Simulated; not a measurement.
Reaction (redistribution): `P[SiH2]CCl` + `O[SiH2][SiH](O)Cl` → `O[SiH2][SiH2]P` + `O[SiH](Cl)CCl`

Calculated with an electronic-structure code (gas phase, PBE0-D4/def2-TZVP geometries, no zero-point term in ΔE). CCSD(T)/CBS is the MP2 limit (def2-TZVPP, def2-QZVPP) plus CCSD(T) − MP2 in def2-TZVPP, frozen cores. One conformer a species, not always the lowest.

| level | ΔE (eV) |
| --- | --- |
| MP2/def2-TZVPP | -0.22 |
| CCSD(T)/def2-TZVPP | -0.22 |

(1) What does CCSD(T)/CBS give? (Estimate.)

Largest T1 diagnostic among the species: 0.013.

## Answers

(1) The program gave: -0.21 eV. The listed levels differ from it by -0.01, -0.01 eV.

CCSD(T)/CBS has its own doubt, a few kJ/mol and more with outer-core shells, so smaller differences from it don't rank the levels.

Wall time of a run on species here: PBE0-D4/def2-TZVP vibrational analysis, 3.4 min. It ran on 2 threads of Arm Neoverse V1. Shared host; development build.
